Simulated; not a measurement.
Reactions of CH6OSi (`C[SiH2]O`).

Program: an electronic-structure code. Geometries: PBE0-D4/def2-TZVP. ΔE: electronic, gas phase. CCSD(T)/CBS is the MP2 limit (def2-TZVPP, def2-QZVPP) plus CCSD(T) − MP2 in def2-TZVPP, frozen cores. This one scheme is used for every species, atoms too. Functionals use def2-TZVPP. No spin–orbit coupling; open shells (•) take unrestricted orbitals. Spin–orbit coupling would lower the free atoms: a little for Cl. Elements past krypton have def2 core potentials. For Se, Sn outer-core shells are correlated without core-valence functions, so the limit isn't a true one: a few kJ/mol of doubt a bond, and 10 to 20 or more in all where bonds break to atoms. Scalar relativity is left out up to krypton. Each species was taken in one conformer, which may not be the lowest.

| reaction | PBE0-D4 (kcal/mol) | CCSD/CBS(def2) (kcal/mol) | B2PLYP (kcal/mol) |
| --- | --- | --- | --- |
| `C[SiH2]O` + `B[SiH2]BO` → `B[SiH2]B[SiH2]C` + hydrogen peroxide | 134.4 | 141.2 | 141.4 |
| `C[SiH2]O` + Cl• → `[CH2][SiH2]O`• + HCl | 0.2 | 1.3 | 1.8 |
| `C[SiH2]O` + `[SiH3]`• → `C[SiH]O`• + SiH₄ | 0.7 | 1.7 | 0.9 |
| `C[SiH2]O` + `OCC=S` → `COCC=S` + silanol | 26.4 | 24.3 | 24.1 |
| `C[SiH2]O` + `BSC(=C)[SiH3]` → `BS[SiH2]C` + `C=C(O)[SiH3]` | 15.8 | 18.9 | 18.4 |
| `C[SiH2]O` + `C=C[SiH2][SnH3]` → `C[SiH2][SnH3]` + `C=C[SiH2]O` | 0.4 | 0.4 | 0.5 |
| `C[SiH2]O` + `O=C[SeH]` → `C[SiH2][Se]C=O` + H₂O | 4.1 | 6.1 | 8.1 |
| `C[SiH2]O` + `N#CN` → `N#CN[SiH2]O` + CH₄ | -16.8 | -18.1 | -18.5 |
| `C[SiH2]O` + `BO[Si](C)(O)O` → `C[SiH](O)O[Si](C)(O)O` + BH₃ | 3.2 | 0.9 | 2.8 |
| `C[SiH2]O` + `O[Si](O)(O)[SeH]` → `C[SiH](O)[Si](O)(O)O` + H₂Se | 17.2 | 19.8 | 19.3 |

**Question.** Give the CCSD(T)/CBS values in the same order. (An estimate is asked.)

**Answer.** The program gave: 139.8, 1.0, 1.5, 24.7, 19.1, 0.5, 5.0, -18.2, 1.3, 19.5 kcal/mol.

Largest T1 diagnostic: 0.016, for `B[SiH2]BO`.

Wall times of runs on species here (2 to 18 atoms): PBE0-D4/def2-TZVPP single point (30 runs), 0.2 to 11 s each on 2 to 4 threads, plus one NVIDIA H100 GPU for 3 of the runs; PBE0-D4/def2-TZVP vibrational analysis (23 runs), 0.8 s to 4 min each on 2 to 4 threads. They ran on various AMD EPYC, Arm Neoverse and Intel Xeon processors (where recorded). Some hosts and some GPUs were shared, so the times are rough. The program was a development build.
